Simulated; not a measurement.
The numbers below are computed, except where a source is named.
All-electron atom: the einsteinium ion Es2+ in [Rn] 5f9 7p2 (not the ground configuration). Code: a radial shooting solver on a logarithmic mesh with Libxc functionals. Model: scalar-relativistic Kohn-Sham, r2SCAN, spin-polarised, spherical densities, finite nucleus; open shells are filled with parallel spins first (spin-orbit coupling, left out, can overturn this in heavy ions); meta-GGA in the generalised Kohn-Sham scheme; Fermi nuclear charge, rms radius 5.85 fm (estimated from 0.836 A^(1/3) + 0.57 fm). Some entries of the table are withheld. Estimate them.

orbital  occ.  eigenvalue (hartree)  <r> (bohr)  <1/r> (bohr^-1)
1s up       1             -5114.335     0.01220            140.8
1s down     1             -5114.335     0.01220            140.8
2s up       1             -986.6194     0.05114            33.28
2s down     1             -986.6192     0.05114            33.28
2p up       3             -796.8809     0.04873            26.56
2p down     3             -796.8800     0.04873            26.56
3s up       1             -256.3456      0.1321            12.18
3s down     1             -256.3059      0.1321            12.18
3p up       3             -204.4080      0.1381            10.32
3p down     3             -204.3656      0.1381            10.32
3d up       5             -164.2076      0.1263            9.471
3d down     5             -164.1750      0.1263            9.472
4s up       1             -69.21623      0.2839            5.332
4s down     1             -69.19787      0.2840            5.330
4p up       3             -52.25101      0.3089            4.601
4p down     3             -52.23993      0.3089            4.599
4d up       5             -36.86110      0.3195            4.148
4d down     5             -36.84656      0.3195            4.147
4f up       7             -21.23155      0.3101            3.805
4f down     7             -21.19896      0.3101            3.804
5s up       1             -16.82582      0.5803            2.444
5s down     1             -16.71772      0.5785            2.455
5p up       3             -11.44627      0.6559            2.087
5p down     3             -11.29888      0.6538            2.097
5d up       5              -6.18955      0.7556            1.760
5d down     5              -6.01651      0.7540            1.767
6s up       1              -3.29953         (1)              (2)
6s down     1              -3.17246         (3)              (4)
6p up       3              -1.94347       1.524           0.8509
6p down     3              -1.86430       1.547           0.8333
5f up       7              -1.34436       1.046            1.255
5f down     2              -1.18018       1.066            1.239
7p up       2              -0.53602       3.770              (5)

Answer. 
(1) 6s up <r> (bohr): 1.245
(2) 6s up <1/r> (bohr^-1): 1.069
(3) 6s down <r> (bohr): 1.263
(4) 6s down <1/r> (bohr^-1): 1.051
(5) 7p up <1/r> (bohr^-1): 0.3274

Cost: the calculation behind this took 0.28 s on one thread (processor not recorded).
